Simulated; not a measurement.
Consider the redistribution: `B[N](C)[GeH3]` + `[CH3][AlH][CH3]` → `[CH3][AlH][GeH3]` + `BN(C)C`.

Program: an electronic-structure code. Geometries: PBE0-D4/def2-TZVP. ΔE: electronic, gas phase. CBS: MP2 limit from def2 TZ/QZ plus the TZ coupled-cluster correction, frozen cores. DFT in def2-TZVPP. B3LYP here is the variant with VWN-RPA as its local correlation; programs differ in this. HSE06 is defined as in plane-wave codes. For Ge outer-core shells are correlated without core-valence functions, which leaves a few kJ/mol of doubt a bond. Scalar relativity is left out up to krypton.

```json
{"level": "LDA (SPW92)", "ΔE (kJ/mol)": "10.9", "difference from CCSD(T)/CBS": "-21.4"}
{"level": "PBE-D4", "ΔE (kJ/mol)": "17.3", "difference from CCSD(T)/CBS": "-15.0"}
{"level": "revPBE-D4", "ΔE (kJ/mol)": "19.5", "difference from CCSD(T)/CBS": "-12.8"}
{"level": "r2SCAN-D4", "ΔE (kJ/mol)": "27.4", "difference from CCSD(T)/CBS": "-4.9"}
{"level": "B97M-V", "ΔE (kJ/mol)": "35.0", "difference from CCSD(T)/CBS": "2.7"}
{"level": "PBE0-D4", "ΔE (kJ/mol)": "19.8", "difference from CCSD(T)/CBS": "-12.5"}
{"level": "r2SCANh-D4", "ΔE (kJ/mol)": "27.3", "difference from CCSD(T)/CBS": "-5.0"}
{"level": "r2SCAN0-D4", "ΔE (kJ/mol)": "27.1", "difference from CCSD(T)/CBS": "-5.2"}
{"level": "HSE06-D4", "ΔE (kJ/mol)": "19.8", "difference from CCSD(T)/CBS": "-12.5"}
{"level": "BHLYP-D4", "ΔE (kJ/mol)": "30.9", "difference from CCSD(T)/CBS": "-1.4"}
{"level": "CAM-B3LYP-D4", "ΔE (kJ/mol)": "30.2", "difference from CCSD(T)/CBS": "-2.1"}
{"level": "ωB97X-V", "ΔE (kJ/mol)": "30.2", "difference from CCSD(T)/CBS": "-2.1"}
{"level": "ωB97M-V", "ΔE (kJ/mol)": "33.9", "difference from CCSD(T)/CBS": "1.6"}
{"level": "B2PLYP", "ΔE (kJ/mol)": "32.4", "difference from CCSD(T)/CBS": "0.1"}
{"level": "PBE-QIDH", "ΔE (kJ/mol)": "29.5", "difference from CCSD(T)/CBS": "-2.8"}
{"level": "PBE", "ΔE (kJ/mol)": "15.5", "difference from CCSD(T)/CBS": "-16.8"}
{"level": "revPBE", "ΔE (kJ/mol)": "16.8", "difference from CCSD(T)/CBS": "-15.5"}
{"level": "r2SCAN", "ΔE (kJ/mol)": "27.0", "difference from CCSD(T)/CBS": "-5.3"}
{"level": "PBE0", "ΔE (kJ/mol)": "18.3", "difference from CCSD(T)/CBS": "-14.0"}
{"level": "B3LYP", "ΔE (kJ/mol)": "24.9", "difference from CCSD(T)/CBS": "-7.4"}
{"level": "r2SCANh", "ΔE (kJ/mol)": "26.9", "difference from CCSD(T)/CBS": "-5.4"}
{"level": "r2SCAN0", "ΔE (kJ/mol)": "26.6", "difference from CCSD(T)/CBS": "-5.7"}
{"level": "HSE06", "ΔE (kJ/mol)": "18.3", "difference from CCSD(T)/CBS": "-14.0"}
{"level": "CAM-B3LYP", "ΔE (kJ/mol)": "28.6", "difference from CCSD(T)/CBS": "-3.7"}
{"level": "LC-ωPBE", "ΔE (kJ/mol)": "27.8", "difference from CCSD(T)/CBS": "-4.5"}
{"level": "RPA@PBE/def2-TZVPP", "ΔE (kJ/mol)": "32.1", "difference from CCSD(T)/CBS": "-0.2"}
{"level": "HF/def2-SVP", "ΔE (kJ/mol)": "25.1", "difference from CCSD(T)/CBS": "-7.2"}
{"level": "MP2/def2-SVP", "ΔE (kJ/mol)": "30.1", "difference from CCSD(T)/CBS": "-2.2"}
{"level": "CCSD/def2-SVP", "ΔE (kJ/mol)": "19.8", "difference from CCSD(T)/CBS": "-12.5"}
{"level": "CCSD(T)/def2-SVP", "ΔE (kJ/mol)": "19.5", "difference from CCSD(T)/CBS": "-12.8"}
{"level": "HF/def2-TZVPP", "ΔE (kJ/mol)": "33.4", "difference from CCSD(T)/CBS": "1.1"}
{"level": "MP2/def2-TZVPP", "ΔE (kJ/mol)": "43.0", "difference from CCSD(T)/CBS": "10.7"}
{"level": "SCS-MP2/def2-TZVPP", "ΔE (kJ/mol)": "41.0", "difference from CCSD(T)/CBS": "8.7"}
{"level": "CCSD/def2-TZVPP", "ΔE (kJ/mol)": "33.1", "difference from CCSD(T)/CBS": "0.8"}
{"level": "CCSD(T)/def2-TZVPP", "ΔE (kJ/mol)": "33.7", "difference from CCSD(T)/CBS": "1.4"}
{"level": "HF/def2-QZVPP", "ΔE (kJ/mol)": "34.1", "difference from CCSD(T)/CBS": "1.8"}
{"level": "MP2/def2-QZVPP", "ΔE (kJ/mol)": "42.4", "difference from CCSD(T)/CBS": "10.1"}
{"level": "SCS-MP2/def2-QZVPP", "ΔE (kJ/mol)": "40.9", "difference from CCSD(T)/CBS": "8.6"}
{"level": "HF/CBS(def2)", "ΔE (kJ/mol)": "34.2", "difference from CCSD(T)/CBS": "1.9"}
{"level": "CCSD/CBS(def2)", "ΔE (kJ/mol)": "31.7", "difference from CCSD(T)/CBS": "-0.6"}
{"level": "CCSD(T)/CBS", "ΔE (kJ/mol)": "32.3", "difference from CCSD(T)/CBS": "0"}
```

Largest T1 diagnostic among the species: 0.013.

At CCSD(T), def2-SVP lies −12.8 kJ/mol from the extrapolated value and def2-TZVPP +1.4 kJ/mol. Leaving LDA and LC-ωPBE aside and taking each functional with its dispersion term where it has one, the values spread over 17.7 kJ/mol, from PBE-D4 to B97M-V. LDA lies −4.6 kJ/mol from PBE without D4. From BLYP to BHLYP (50 % exact exchange), in def2-TZVPP and without D4, ΔE moves by +5.2 kJ/mol.

CCSD(T)/CBS has its own doubt, a few kJ/mol and more with outer-core shells, so smaller differences from it don't rank the levels.

Wall-clock times of runs on species here (10 to 12 atoms): revPBE-D4/def2-TZVPP single point (4 runs), 1.8 to 4.9 s each on 2 threads; HSE06-D4/def2-TZVPP single point (2 runs), 3 to 4.6 s each on 2 threads; B3LYP-D4/def2-TZVPP single point (4 runs), 4.2 to 9.5 s each on 2 threads; r2SCANh-D4/def2-TZVPP single point (4 runs), 4.6 to 11 s each on 2 threads; PBE0-D4/def2-TZVP relaxation (4 runs), 9.5 to 36 s each on 2 threads, plus one NVIDIA H100 GPU for one of the runs; PBE0-D4/def2-TZVP vibrational analysis (4 runs), 63 s to 5 min each on 2 threads, plus one NVIDIA H100 GPU for one of the runs. The processor was AMD EPYC 7R13 (where recorded). Some hosts and some GPUs were shared with other jobs. The program was a development build.
